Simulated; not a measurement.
```yaml
crystal:
  periodic: [false, false, false]
  atoms:
    - {symbol: S, position_ang: [-1.038527, -0.713125, 1.952501]}
    - {symbol: Si, position_ang: [-0.086410, 0.308218, 0.375283]}
    - {symbol: O, position_ang: [1.425780, -0.239494, -0.042403]}
    - {symbol: C, position_ang: [0.507965, -0.477869, -1.138800]}
    - {symbol: Cl, position_ang: [0.877252, 0.440272, -2.595878]}
    - {symbol: H, position_ang: [-1.697086, 0.390576, 2.346019]}
    - {symbol: H, position_ang: [-0.312675, 1.763866, 0.440933]}
    - {symbol: H, position_ang: [0.415902, -1.529442, -1.393353]}
basis:
  gaussian: {orbitals: def2-SVP}
magnetization: {spin_polarized: true, initial_magnetization: 2}
hamiltonian: {xc: {name: HF}}
correlation: {active_space: {window: {electrons: 40, orbitals: 30}}}
output: {forces: true}
```

```sh
$ dft run in.yaml --threads 4 --pin off --events-out ev --progress --plain --max-ram 10444MiB
```

Shortened log:

```
Error: invalid value for `correlation.active_space`: it starts from restricted Hartree–Fock orbitals; set hamiltonian.xc: hf without magnetization.spin_polarized
```
